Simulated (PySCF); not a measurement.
Match the calculated data to a structure.

All candidates are C6H3F3.

| technique | computed result |
| --- | --- |
| Triplet | lowest triplet excitation (Tamm–Dancoff): 3.66 eV [TDA CAM-B3LYP/def2-SVPD] |
| 13C NMR | chemical shifts (computed TMS as zero) by class: 234.0 (1 C), 124.7 (1 C), 87.6 (1 C), 87.5 (1 C), 82.8 (1 C), 77.2 (1 C) ppm [GIAO PBE0/pcSseg-1] |
| Rotational structure | rotational constants A, B, C: 4.218, 0.628, 0.607 GHz [GFN2-xTB] |
| UV, strongest line | among the 8 lowest singlet transitions: S8 at 7.70 eV (161 nm, f = 0.689) [TDDFT CAM-B3LYP/def2-SVPD] |
| Dipole | 4.22 D [CAM-B3LYP/def2-SVPD] |
| NMR, other nuclei | isotropic shieldings of nuclei other than C and H, by class: 233 (3 F) ppm [GIAO PBE0/pcSseg-1] |
| UV, first state | lowest singlet excitation: 5.48 eV (226 nm, f = 0.000) [TDDFT CAM-B3LYP/def2-SVPD] |
| Polarisability | 80.1 au [CAM-B3LYP/def2-SVPD] |
| 1H NMR | chemical shifts (computed TMS as zero) by class: 5.65 (1 H), 5.46 (2 H) ppm [GIAO PBE0/pcSseg-1] |

Electronic properties: PySCF, gas phase, density fitting. Levels stand in brackets. Isolated species at its GFN2-xTB geometry, gas phase. Each NMR value is the plain mean over a class of atoms that symmetry, rotation or inversion makes alike.

**Question.** Which candidate is it?
A. `Fc1cccc(F)c1F`
B. `C#C/C=C/C(F)=C(F)F`
C. `C=C=CC#CC(F)(F)F`

**Answer.** C. It is `C=C=CC#CC(F)(F)F`. Numbering: `[CH2:1]=[C:2]=[CH:3][C:4]#[C:5][C:6]([F:7])([F:8])[F:9]`. Its formula, C6H3F3, gives 4 degrees of unsaturation: 0 rings and 4 π bonds in the structure found. 6 carbons fall into 6 classes; from least to most shielded: central carbon of cumulated double bonds [C2] (234.0 ppm), CF3 carbon [C6] (124.7 ppm), alkyne carbon [C5] (87.6 ppm), alkyne carbon [C4] (87.5 ppm), outer carbon of cumulated double bonds [C1] (82.8 ppm), outer carbon of cumulated double bonds [C3] (77.2 ppm). Hydrogen classes from least to most shielded: 1 H on an outer carbon of cumulated double bonds, C3 (5.65 ppm), 2 H on an outer carbon of cumulated double bonds, C1 (5.46 ppm). The other shieldings belong to: 233 ppm, fluorine of a CF3 group [F7/F8/F9]. The optimised geometry has point group Cs and is an asymmetric top.

The others, at the same levels:
- `Fc1cccc(F)c1F` fails: its computed lowest triplet excitation (Tamm–Dancoff) is 4.13 eV (against 3.66 eV), strongest line among the 8 lowest singlet transitions is S6 at 7.20 eV (172 nm, f = 0.605) (against S8 at 7.70 eV) and static isotropic polarisability is 67.9 au (against 80.1 au).
- `C#C/C=C/C(F)=C(F)F` fails: its computed lowest singlet excitation is 4.90 eV (253 nm, f = 0.788) (against 5.48 eV), lowest triplet excitation (Tamm–Dancoff) is 2.63 eV (against 3.66 eV) and static isotropic polarisability is 85.8 au (against 80.1 au).

Each candidate is one conformer, not necessarily the lowest. Dipoles, sizes and rotational constants follow the conformer. The torsions of the flexible species, by atom-mapped SMILES:
- `[CH:1]#[C:2]/[CH:3]=[CH:4]/[C:5]([F:6])=[C:7]([F:8])[F:9]`: C3–C4–C5–F6 0°

Wall times with 12 atoms in the input: PBE0/pcSseg-1 NMR shielding, 15 s; TDDFT CAM-B3LYP/def2-SVPD (3 runs), 41 to 45 s each. They ran on one thread (processor not recorded). Each time covers all that its run computed.
